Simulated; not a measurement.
Reactions of C₂H₁₀BNSi, SMILES `CBNC[SiH3]`.

Calculated with an electronic-structure code (gas phase, PBE0-D4/def2-TZVP geometries, no zero-point term in ΔE). CCSD(T)/CBS is the MP2 limit (def2-TZVPP, def2-QZVPP) plus CCSD(T) − MP2 in def2-TZVPP, frozen cores. This one scheme is used for every species. DFT in def2-TZVPP. B3LYP here is the variant with VWN-RPA as its local correlation; programs differ in this. Each species was taken in one conformer, which may not be the lowest.

```tsv
reaction	CCSD(T)/CBS(def2) (eV)
`CBNC[SiH3]` → `CBNC` + `[SiH2]`	2.28
`CBNC[SiH3]` + `BS` → `BSBC` + `NC[SiH3]`	0.82
`CBNC[SiH3]` + `C=CN[SiH2]Cl` → `C=CN([SiH3])[SiH2]Cl` + `CBNC`	?
`CBNC[SiH3]` → `BN[SiH](C)C`	-1.41
`CBNC[SiH3]` + `N=C(O)[SiH3]` → `N=C(O)[SiH2][SiH3]` + `CBNC`	-0.20
`CBNC[SiH3]` → `CNB(C)[SiH3]`	?
`CBNC[SiH3]` + `O[SiH2]F` → `CBO[SiH2]F` + `NC[SiH3]`	?
`CBNC[SiH3]` + H–F → `CBF` + `NC[SiH3]`	0.03
`CBNC[SiH3]` + `F[SiH2]C=S` → `CBC=S` + `F[SiH2]NC[SiH3]`	0.62
`CBNC[SiH3]` + NH₃ → `CBN` + `NC[SiH3]`	0.12
```

Task: Fill in the missing values. (An estimate is asked.)

Result: The calculation gave: `CBNC[SiH3]` + `C=CN[SiH2]Cl` → `C=CN([SiH3])[SiH2]Cl` + `CBNC`: -0.56 eV; `CBNC[SiH3]` → `CNB(C)[SiH3]`: +0.04 eV; `CBNC[SiH3]` + `O[SiH2]F` → `CBO[SiH2]F` + `NC[SiH3]`: +0.12 eV.

Largest T1 diagnostic: 0.019, for `CBC=S`.

Wall-clock times of runs on species here (2 to 15 atoms): PBE0-D4/def2-TZVPP single point (21 runs), 0.15 to 4.2 s each on 2 to 4 threads, plus one NVIDIA H100 GPU for one of the runs; PBE0-D4/def2-TZVP vibrational analysis (16 runs), 0.9 s to 4.3 min each on 2 to 4 threads. They ran on various AMD EPYC, Arm Neoverse and Intel Xeon processors (where recorded). Some hosts and some GPUs were shared, and the program was a development build.
